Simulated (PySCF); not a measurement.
# BkH2, octet: computed properties

These are results of UPBE0 in PySCF with Bk Stuttgart RSC 1997 with ECP60, H def2-TZVP; scalar-relativistic core potentials, no spin–orbit coupling; density-fitted integrals, not measurements.

The structure is a minimum.

```json
{"Point group": "C2v", "Bond lengths": "Bk–H 1.974 Å (×2)", "Bond angles": "H–Bk–H 110.5°", "Lowest empty level (β)": "-2.02 eV", "Enthalpy at 298.15 K above 0 K": "10.78 kJ/mol", "Spin squared ⟨S²⟩": "15.761", "Highest occupied level (α)": "-4.28 eV", "Heat capacity Cp at 298.15 K": "40.2 J/(mol K)", "Rotational constants": "6.662, 3.181, 2.153 cm⁻¹", "Dipole moment": "4.08 D", "Principal quadrupole moments (Buckingham, traceless) about the centre of mass": "-6.00, 2.29, 3.71 D Å", "Zero-point energy": "20.0 kJ/mol", "Principal polarisabilities": "45.9, 57.9, 64.9 bohr³", "Entropy at 298.15 K and 1 bar (electronic part: spin only)": "261.4 J/(mol K)", "Rotational symmetry number": "2"}
```

Harmonic modes (masses in u: Bk 247.070, H 1.008):
| symmetry | ω (cm⁻¹) | IR (km/mol) | μ (u) |
| --- | --- | --- | --- |
| a1 | 390 | 87.7 | 1.01 |
| b2 | 1448 | 813 | 1.01 |
| a1 | 1503 | 297 | 1.01 |

In C2v the vibrations span 2a1 + b2. Here b1 is antisymmetric to the molecular plane and b2 lies in it.

Charges (e):
```
atom  Mulliken  Löwdin  polar tensor  spin (Mulliken)  Mayer order to Bk1
 Bk1      0.60    0.51          0.96             7.07                   –
H2,3     -0.30   -0.26         -0.48            -0.03                0.84
```

Mulliken populations on Bk1 (electrons outside its core potential): s 5.11, p 12.05, d 11.14, f 8.10.

Outer orbital energies (eV). α occupied: -11.11, -11.00, -10.94, -10.81, -10.00, -7.69, -6.83, -4.28; empty: -1.19, -1.19, -0.97, -0.62. β occupied: -25.36, -25.35, -25.12, -7.58, -7.07, -6.57; empty: -2.02, -1.84, -1.71, -1.42.

Formally Bk is in oxidation state +2, with 9 electrons left for the f, d and s shells; the Mulliken f population is 8.10 and the spin on Bk 7.07.

This need not be the most stable arrangement of these atoms. Open d and f shells are described by one determinant, and the ground state may have another occupation or spin. No spin–orbit coupling is included, which matters more the heavier the element.

The final relaxation and frequency run took 64 s on 2 threads of a shared Intel Xeon 6975P-C (Granite Rapids) host, with 99 basis functions and 7 gradients; the process peaked at 1.3 GiB.
